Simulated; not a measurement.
`CBCN` + H–F → `CBCF` + NH₃  (substitution at a C–N bond)

Computed with an electronic-structure code on PBE0-D4/def2-TZVP structures; ΔE is electronic, products minus reactants. CBS: MP2 limit from def2 TZ/QZ plus the TZ coupled-cluster correction, frozen cores. This one scheme is used for every species. Functionals use def2-TZVPP. HSE06 is defined as in plane-wave codes. Each species was taken in one conformer, which may not be the lowest.

(1) Is it downhill or uphill in electronic energy at CCSD(T)/CBS, and by how much? (Estimate.)

(2) What do these levels give: r2SCAN0-D4, PBE0, HSE06, HF/def2-SVP, CCSD(T)/def2-SVP, HF/def2-QZVPP? (Estimate.)

Largest T1 diagnostic among the species: 0.010.

## Answers

(1) The program gave: Uphill: ΔE = +3.2 kcal/mol.

(2) The calculation gave: r2SCAN0-D4 1.6, PBE0 1.6, HSE06 1.6, HF/def2-SVP -1.4, CCSD(T)/def2-SVP 1.7, HF/def2-QZVPP -1.2 kcal/mol.

From BLYP to BHLYP (50 % exact exchange), in def2-TZVPP and without D4, ΔE moves by +1.6 kcal/mol. At CCSD(T), def2-SVP lies −1.6 kcal/mol from the extrapolated value and def2-TZVPP −0.6 kcal/mol. The D4 term adds +1.2 kcal/mol with B3LYP and +0.6 kcal/mol with PBE0; it sums over pairs of atoms, weighted by their polarisabilities, and B3LYP, whose exchange is more repulsive, gets the larger term.

B3LYP here is the variant with VWN-RPA as its local correlation; programs differ in this.

Wall times of runs on species here (2 to 12 atoms): PBE0-D4/def2-TZVPP single point (4 runs), 0.15 to 3.5 s each; PBE0-D4/def2-TZVP vibrational analysis (4 runs), 1.2 s to 3.1 min each. They ran on 2 threads of various AMD EPYC, Arm Neoverse and Intel Xeon processors (where recorded). Some hosts were shared, and the program was a development build.
